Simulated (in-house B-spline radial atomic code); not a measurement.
Atomic self-consistent-field run: Rh V (Rh4+). Computed with a radial B-spline atomic code at the basis-set limit: scalar-relativistic (X2C) BP86, spin-polarised, spherical fractional occupations, Fermi nucleus of rms radius 4.4945 fm.

Command:
```bash
python run_scf.py task.json out
```
Settings (nuclear radius in fm, mass in u):
```
Z                45
configuration    [Kr] 4d5
hamiltonian      x2c
method           b88,p86
spin_polarised   True
nucleus          fermi
rms_radius       4.4945
atomic_mass      102.90549
speed_of_light   137.035999084
```

Output (hartree, bohr):
```
 radial grid: 68 intervals, B-splines of order 8, outer radius 22.1277 bohr

 iter        energy (Eh)    residual
    1       -4770.443088    6.18e-01
    2       -4776.445491    3.85e-01
    3       -4780.276717    8.98e-02
    4       -4780.466238    2.29e-02
    5       -4780.474875    1.20e-02
    6       -4780.477575    2.61e-03
    7       -4780.477669    3.62e-04
    8       -4780.477671    2.00e-05
    9       -4780.477671    1.01e-06
   10       -4780.477671    5.07e-08

 total energy                     -4780.47767
 kinetic                            4984.3295
 electron-nucleus                 -11493.5512
 Hartree                            1867.7286
 exchange-correlation               -138.9846

 orbital      occ     eigenvalue          <r>       <r^2>       <1/r>       r_max
 1s up      1.000      -847.4487    0.0320973  0.00140238     48.8163     0.02055
 1s down    1.000      -847.4491    0.0320972  0.00140237     48.8163     0.02055
 2s up      1.000      -124.6055     0.141483   0.0236608     10.9809      0.1197
 2s down    1.000      -124.5705     0.141469   0.0236562     10.9825      0.1197
 2p up      3.000      -111.9200     0.123482   0.0186392     10.3559     0.09551
 2p down    3.000      -111.8935     0.123463   0.0186337     10.3573     0.09549
 3s up      1.000       -23.9065     0.390454    0.174641     3.77955      0.3515
 3s down    1.000       -23.8886     0.390389    0.174537     3.77891      0.3516
 3p up      3.000       -19.7333      0.39026    0.177128     3.54844      0.3446
 3p down    3.000       -19.7129     0.390142    0.176953     3.54807      0.3447
 3d up      5.000       -13.0469     0.370282     0.16393     3.30878      0.2912
 3d down    5.000       -13.0152     0.370114    0.163662     3.30868      0.2914
 4s up      1.000        -5.0204     0.968006     1.05873     1.43057      0.8793
 4s down    1.000        -4.8687     0.963935     1.05086     1.44019      0.8751
 4p up      3.000        -3.8209      1.05294     1.26262     1.28419       0.938
 4p down    3.000        -3.6622      1.04985     1.25737     1.29145      0.9332
 4d up      5.000        -2.0694      1.29964     1.96555     1.01093       1.091
```


One-electron X2C: radii and densities carry no picture-change correction, so inner-shell <1/r> comes out high (for 1s by about 2 % at Z = 33, 5 % at 54, 10 % at 75, 30 % at 118) and <r> low.

Timing: the calculation behind this took 0.18 s of wall time on one thread (processor not recorded).
